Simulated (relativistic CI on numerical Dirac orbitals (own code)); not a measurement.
## Calculated levels, Rf XCVI

Computed by Dirac-Coulomb-Breit CI, separate exchange-only KLI orbitals for each configuration, model QED (radiative potential, 1s self-energy scaled to tabulated hydrogen-like ionisation energies), unscaled Slater integrals (own radial code, finite nucleus).

Configuration list (outside the closed core 1s2): 2s2 2p5, 2s 2p6, 2s2 2p4 3s, 2s2 2p4 3p, 2s2 2p4 3d, 2p6 3s, 2p6 3p, 2s 2p5 3s, 2p6 3d, 2s 2p5 3p, 2s2 2p4 4s, 2s 2p5 3d, 2s2 2p4 4p, 2s2 2p4 4d, 2s2 2p4 4f, 2s2 2p3 3s2. Levels of other configurations are missing.

The lowest level is 2s2 2p5 2P°_3/2, with 100 % of that term; Hund's rules for 2s2 2p5 give 2P° with J = 3/2, in agreement.

```csv
No.,Configuration,Term,J,E (eV),%,Next component (%),Lifetime (s)
1,2s2 2p5,2P°,3/2,0.0,100,,
2,2s2 2p5,2P°,1/2,7335.4,100,,3.05e-13
3,2s 2p6,2S,1/2,8173.9,100,,1.29e-15
4,2s2 2p4 3s,4P,5/2,16330.9,67,33 2D,4.21e-15
5,2s2 2p4 3s,2P,3/2,16349.6,56,33 2D,7.05e-16
6,2s2 2p4 3s,2S,1/2,16443.1,66,23 4P,1.40e-15
7,2s2 2p4 3p,2D°,5/2,16571.2,37,26 4D°,7.70e-14
8,2s2 2p4 3p,4P°,3/2,16573.0,30,26 2P°,1.73e-13
9,2s2 2p4 3p,2P°,1/2,16676.4,74,19 4D°,9.59e-14
10,2s2 2p4 3p,4D°,7/2,18672.4,67,33 2F°,1.57e-14
11,2s2 2p4 3p,2D°,5/2,18673.7,52,39 4P°,1.58e-14
12,2s2 2p4 3p,2P°,1/2,18675.6,52,37 2S°,1.59e-14
13,2s2 2p4 3p,2P°,3/2,18756.5,49,28 2D°,1.28e-14
14,2s2 2p4 3p,2P°,3/2,18801.2,71,12 4D°,1.58e-14
15,2s2 2p4 3d,2F,7/2,18895.0,39,30 2G,2.38e-14
16,2s2 2p4 3d,4D,5/2,18899.2,30,29 2F,1.47e-15
17,2s2 2p4 3d,4D,3/2,18900.0,31,31 2D,5.44e-15
18,2s2 2p4 3d,4P,1/2,18906.6,53,24 2P,5.41e-16
19,2s2 2p4 3d,2D,3/2,19005.6,70,17 4F,3.19e-15
20,2s2 2p4 3d,4F,9/2,19317.3,67,33 2G,8.31e-13
21,2s2 2p4 3d,2F,7/2,19318.3,50,40 4D,3.12e-13
22,2s2 2p4 3d,2P,1/2,19341.3,65,21 2S,3.26e-16
23,2s2 2p4 3d,2D,5/2,19376.2,53,20 4P,1.34e-16
24,2s2 2p4 3d,2P,3/2,19377.3,47,32 2D,1.21e-16
25,2s2 2p4 3d,2D,5/2,19444.2,70,10 4D,2.64e-16
26,2s2 2p4 3s,4P,3/2,23706.9,88,10 2P,9.23e-15
27,2s2 2p4 3s,2D,5/2,23720.9,67,33 4P,4.32e-15
28,2s2 2p4 3s,2P,1/2,23722.4,67,33 4P,8.35e-16
29,2s2 2p4 3s,2D,3/2,23734.2,65,34 2P,9.36e-16
30,2s2 2p4 3p,4P°,1/2,23933.1,50,28 4D°,1.79e-13
31,2s2 2p4 3p,4D°,3/2,23937.0,52,23 2D°,1.29e-13
32,2s2 2p4 3p,2F°,5/2,23944.9,52,30 2D°,1.08e-13
33,2s2 2p4 3p,2P°,3/2,24040.3,45,24 2D°,6.47e-14
34,2s2 2p4 4s,4P,5/2,24301.1,67,33 2D,1.81e-15
35,2s2 2p4 4s,2P,3/2,24307.1,56,33 2D,9.37e-16
36,2s2 2p4 4p,2D°,5/2,24397.0,36,25 4D°,1.68e-15
37,2s2 2p4 4p,4P°,3/2,24397.5,30,25 2P°,1.53e-15
38,2s2 2p4 4s,2S,1/2,24409.7,66,23 4P,1.32e-15
39,2s 2p5 3s,4P°,5/2,24425.0,97,1 2s2 2p4 4p 2D°,3.02e-15
40,2s 2p5 3s,2P°,3/2,24476.3,71,27 4P°,7.97e-16
41,2s2 2p4 4p,2P°,1/2,24503.5,73,18 4D°,1.61e-15
42,2s 2p5 3s,2P°,1/2,24584.5,87,11 4P°,5.48e-16
43,2s 2p5 3s,2P°,3/2,24604.8,82,18 4P°,1.18e-15
44,2s 2p5 3p,2D,5/2,24668.9,44,39 4D,3.54e-16
45,2s 2p5 3p,4P,3/2,24673.5,44,28 4S,7.79e-16
46,2s 2p5 3p,2P,1/2,24815.2,43,30 2S,2.96e-16
47,2s 2p5 3p,2D,3/2,24815.9,59,20 4D,4.20e-16
48,2s2 2p4 4p,4D°,7/2,25259.6,67,33 2F°,5.91e-15
49,2s2 2p4 4p,2D°,5/2,25260.5,52,39 4P°,6.08e-15
50,2s2 2p4 4p,2P°,1/2,25261.9,51,37 2S°,6.36e-15
51,2s2 2p4 4p,2P°,3/2,25291.8,52,25 2D°,5.52e-15
52,2s2 2p4 4d,2F,7/2,25343.5,39,30 2G,1.98e-15
53,2s2 2p4 4d,4D,5/2,25345.2,30,30 2F,1.41e-15
54,2s2 2p4 4d,4D,3/2,25346.2,29,28 2D,1.92e-15
55,2s2 2p4 4d,4P,1/2,25347.8,54,23 2P,9.76e-16
56,2s2 2p4 4p,2P°,3/2,25372.9,69,10 4D°,5.91e-15
57,2s2 2p4 4d,2D,3/2,25451.3,72,16 4F,1.74e-15
58,2s2 2p4 4d,4F,9/2,25526.1,67,33 2G,1.69e-15
59,2s2 2p4 4d,2F,7/2,25526.4,50,40 4D,1.69e-15
60,2s2 2p4 4d,2P,1/2,25534.6,65,21 2S,6.42e-16
61,2s2 2p4 4d,2D,5/2,25547.4,54,18 4P,3.11e-16
62,2s2 2p4 4d,2P,3/2,25547.8,48,32 2D,3.06e-16
63,2s2 2p4 4f,2G°,9/2,25568.3,40,31 2H°,7.87e-16
64,2s2 2p4 4f,2G°,7/2,25569.7,35,25 4F°,7.88e-16
65,2s2 2p4 4f,2F°,5/2,25570.8,36,33 4F°,7.98e-16
66,2s2 2p4 4f,4D°,3/2,25571.9,43,33 2D°,7.97e-16
67,2s2 2p4 4f,4D°,1/2,25572.3,67,33 2P°,7.89e-16
68,2s2 2p4 4d,2D,5/2,25640.1,69,9 4D,6.34e-16
69,2s2 2p4 4f,4G°,11/2,25651.7,67,33 2H°,8.38e-16
70,2s2 2p4 4f,2G°,9/2,25652.4,49,40 4F°,8.43e-16
```

Energies count from the lowest computed level; ° marks odd parity; lifetimes are radiative, by E1, M1, E2, M2 decay to levels of this space only.

The mean weight of the leading LS term, summed over parents, in these 70 levels is 58 %, and that of the leading jj configuration (from the same eigenvectors) 100 %, so jj coupling describes them better and the LS labels are nominal.

At this charge energies of transitions that change n are usually good to better than 1 %, and those within a shell (Δn = 0) to a few per cent.

LS names give the leading component of a level, which can be under half, so a name can repeat, a term be missing and a line seem to break the LS rules.

The run behind this took 0.44 s (wall time) on one thread (processor not recorded).
